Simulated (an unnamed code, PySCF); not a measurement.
Dimer: GeH4 (SMILES [GeH4]) (first 5 atoms) with H4OSi (SMILES O[SiH3]); geometry from B3LYP-D3(BJ)/def2-TZVP, rigid monomers moved along the line of their centres of mass till Ge1···O6 is 4.53 Å.
(charge 0, multiplicity 1):
```xyz
11

Ge     0.3934    -0.3922     0.4431
H     -0.9029    -1.1927     0.6254
H      1.3711    -0.7001     1.5841
H      0.0843     1.1101     0.4010
H      1.0438    -0.8014    -0.8926
O     -1.1870     0.6920     4.5439
Si    -0.4136     0.5763     6.0022
H     -2.0889     1.0200     4.5228
H     -0.3029     1.8998     6.6631
H      0.9295     0.0471     5.6999
H     -1.1279    -0.3421     6.9226
```

Monomers are frozen at their geometry in the pair; levels with a basis set take the counterpoise correction.

Frozen-core correlation. Filled d and f shells under p-block atoms count as core. CBS: X⁻³ extrapolation of the correlation energy, Hartree–Fock from the larger set.

Programs: the unnamed code with Gaussian orbitals; PySCF for the dispersion terms.

PBE/def2-TZVPPD gives -0.29 kcal/mol for the interaction energy.

Where do these levels fall relative to PBE: PBE-D3(BJ)/def2-TZVPPD, r2SCAN/def2-TZVPPD, B3LYP/def2-TZVPPD, wB97M-V/def2-TZVPPD, MP2/CBS(def2-SVPD, def2-TZVPPD), MP2/CBS(def2-SVPD, def2-TZVPPD) + ΔCCSD(T)/def2-SVPD.

PBE-D3(BJ)/def2-TZVPPD -0.32; r2SCAN/def2-TZVPPD 0.00; B3LYP/def2-TZVPPD 0.23; wB97M-V/def2-TZVPPD -0.23; MP2/CBS(def2-SVPD, def2-TZVPPD) -0.21; MP2/CBS(def2-SVPD, def2-TZVPPD) + ΔCCSD(T)/def2-SVPD -0.24 kcal/mol. 1 of 6 lie above PBE; the widest gap is to PBE-D3(BJ)/def2-TZVPPD.
